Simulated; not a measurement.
Correlation energies from several functionals, in hartree. Species: Be2+ [He]; Zn2+ [Ar] 3d10; Eu+ [Xe] 4f7 6s1; Rg [Rn] 5f14 6d10 7s1; Re2+ [Xe] 4f14 5d5. Method: non-relativistic Kohn-Sham, exchange-only B88, spin-polarised, spherical densities, point nucleus; computed with a radial shooting solver on a logarithmic mesh with Libxc functionals. Every spin shell is full or empty, so the densities are truly spherical. Functionals are evaluated on that one density, not self-consistently.

functional	Be2+	Zn2+	Eu+	Rg	Re2+
PW92	-0.15010	-2.5716	-6.1333	-12.083	-7.5858
VWN5	-0.15089	-2.5840	-6.1597	-12.129	-7.6180
PZ	-0.14937	-2.5672	-6.1260	-12.100	-7.5853
Wigner	-0.10422	-1.5009	-3.2307	-6.0188	-3.8527
PBE	-0.045550	-1.3576	-3.4974	-7.3456	-4.4319
TPSS	-0.046593	-1.3606	-3.4971	-7.3389	-4.4265
revTPSS	-0.049111	-1.3805	-3.5328	-7.3894	-4.4628
r2SCAN	-0.041504	-1.3710	-3.5544	-7.3978	-4.4878
B95	-0.055724	-1.6295	-4.3180	-9.1854	-5.4920
Tao-Mo	-0.031624	-1.2951	-3.4016	-7.2174	-4.3283

Run times: 5 timed runs behind this took 0.07 to 0.39 s of wall time each (median 0.28 s), on one thread (processor not recorded).
